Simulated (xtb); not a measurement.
xtb input (GFN2-xTB):

```bash
xtb mol.xyz --gfn 2 --ohess tight --chrg -1 --uhf 1
```
mol.xyz:
```
2

As     1.06413448    -0.01140847     0.02917024
As    -1.02698789     0.01375610    -0.00413769
```

End of the output:

```
   ------------------------------------------------------------------------

         :::::::::::::::::::::::::::::::::::::::::::::::::::::
Note: The following floating-point exceptions are signalling: IEEE_DENORMAL
normal termination of xtb
         ::                  THERMODYNAMIC                  ::
         :::::::::::::::::::::::::::::::::::::::::::::::::::::
         :: total free energy          -4.858206362138 Eh   ::
         ::.................................................::
         :: total energy               -4.835380291984 Eh   ::
         :: zero point energy           0.000965760521 Eh   ::
         :: G(RRHO) w/o ZPVE           -0.023791830674 Eh   ::
         :: G(RRHO) contrib.           -0.022826070153 Eh   ::
         :::::::::::::::::::::::::::::::::::::::::::::::::::::

optimized geometry written to: xtbopt.xyz

           -------------------------------------------------
          | TOTAL ENERGY               -4.835380291984 Eh   |
          | TOTAL ENTHALPY             -4.830822977921 Eh   |
          | TOTAL FREE ENERGY          -4.858206362138 Eh   |
          | GRADIENT NORM               0.000098808536 Eh/α |
          | HOMO-LUMO GAP               0.000000000001 eV   |
           -------------------------------------------------

------------------------------------------------------------------------
------------------------------------------------------------------------
 total:
 SCF:
 ANC optimizer:
 analytical hessian:
```
